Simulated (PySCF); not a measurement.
The dipole of `C=C(F)[Si@@H]1C[C@@H]1N(C)[SiH3]` from its density and from atomic charges.

Coordinates (GFN2-xTB, Å) and charges (e) from the PBE0/pcSseg-1 density (PySCF):

```tsv
atom	x	y	z	Mulliken	IAO	Hirshfeld	ESP-fitted
C1	2.289	-0.928	0.807	-0.1866	-0.3532	-0.1202	-0.6522
C2	2.316	-0.674	-0.493	-0.0676	+0.0291	-0.0040	+0.3233
F3	3.282	-1.267	-1.249	-0.2926	-0.2776	-0.0963	-0.1931
Si4	1.172	0.410	-1.513	+0.6629	+0.7291	+0.3074	+0.1029
C5	0.295	1.830	-0.635	-0.4481	-0.5278	-0.1668	-0.4989
C6	-0.635	0.664	-0.952	-0.1818	-0.2313	-0.0597	-0.0368
N7	-1.232	-0.074	0.105	-0.7688	-0.4965	-0.1646	-0.2253
C8	-1.511	-1.439	-0.260	-0.0420	-0.2890	-0.0716	-0.3529
Si9	-1.555	0.575	1.665	+0.6035	+0.7348	+0.3422	+0.4986
H10	1.535	-0.479	1.424	+0.1477	+0.1646	+0.0475	+0.2694
H11	3.003	-1.584	1.276	+0.1314	+0.1697	+0.0552	+0.2452
H12	1.535	0.524	-2.913	-0.0375	-0.0887	-0.0565	+0.0187
H13	0.490	1.995	0.414	+0.1648	+0.1561	+0.0437	+0.1719
H14	0.079	2.753	-1.153	+0.1532	+0.1642	+0.0484	+0.1959
H15	-1.340	0.868	-1.760	+0.1407	+0.1335	+0.0347	+0.1245
H16	-0.581	-1.975	-0.485	+0.1143	+0.1308	+0.0255	+0.1145
H17	-2.146	-1.476	-1.152	+0.1052	+0.1299	+0.0368	+0.1087
H18	-2.022	-1.947	0.553	+0.1110	+0.1432	+0.0446	+0.1534
H19	-2.053	1.941	1.510	-0.0902	-0.1324	-0.0807	-0.1158
H20	-2.558	-0.304	2.262	-0.1042	-0.1236	-0.0754	-0.1089
H21	-0.372	0.605	2.548	-0.1154	-0.1651	-0.0905	-0.1431
```

Q: Compute μ = Σ q r for each scheme (1 e·Å = 4.803 D) and compare with the dipole of the full density.

A: The full density gives (-1.29, 0.32, 0.16) D, 1.34 D in size; dipole vectors point from the negative to the positive end.

```csv
scheme,μx,μy,μz,size (D),share of the full size (%),angle to the full dipole (°)
Mulliken,-1.27,0.71,-0.06,1.46,109,18
IAO,-1.72,0.73,0.30,1.89,141,9
Hirshfeld,-0.64,0.29,-0.26,0.75,56,29
ESP-fitted,-1.32,0.32,0.18,1.37,102,0
```

Q: Which set comes closest?

A: Length of the difference vector: ESP-fitted 0.03 D, Mulliken 0.45 D, IAO 0.61 D, Hirshfeld 0.78 D. Closest: ESP-fitted. The schemes that divide the density aren't constrained to reproduce the dipole.

Q: What is left for the Hirshfeld atoms' own dipoles?

A: The shares of the density sum to the whole, so what Σ q r misses lies in dipoles about the nuclei. The atomic dipoles sum to (-1.29, 0.32, 0.16) − (-0.64, 0.29, -0.26) = (-0.65, 0.03, 0.42) D, 0.78 D in size.

Q: With the origin at the mean of the coordinates, (0.000, 0.001, 0.000) Å, which are the largest single terms, by size, of the Mulliken dipole along the direction of the full one?

A: Si9 +5.33, F3 +5.08, N7 -4.36, Si4 -3.87, C1 +2.09 D; all 21 atoms together +1.39 D. The single terms depend on the origin, their sum doesn't.

Q: Give the size of the full dipole in other units.

A: 1.34 D = 0.527 au = 0.279 e·Å = 4.46 × 10⁻³⁰ C·m.

One conformer (not necessarily the lowest) at the GFN2-xTB geometry, without solvent, vibrations or thermal averaging.

Conformer computed: `[CH2:1]=[C:2]([F:3])[Si@@H:4]1[CH2:5][C@@H:6]1[N:7]([CH3:8])[SiH3:9]`: C1–C2–Si4–C5 26°, C5–C6–N7–C8 -152°.

Time and hardware: the PBE0/pcSseg-1 NMR shielding run behind this (21 atoms in its input) took 71 s of wall time on one thread of AMD EPYC 7R43, with a peak memory of 1 GiB. The host was shared with other jobs.
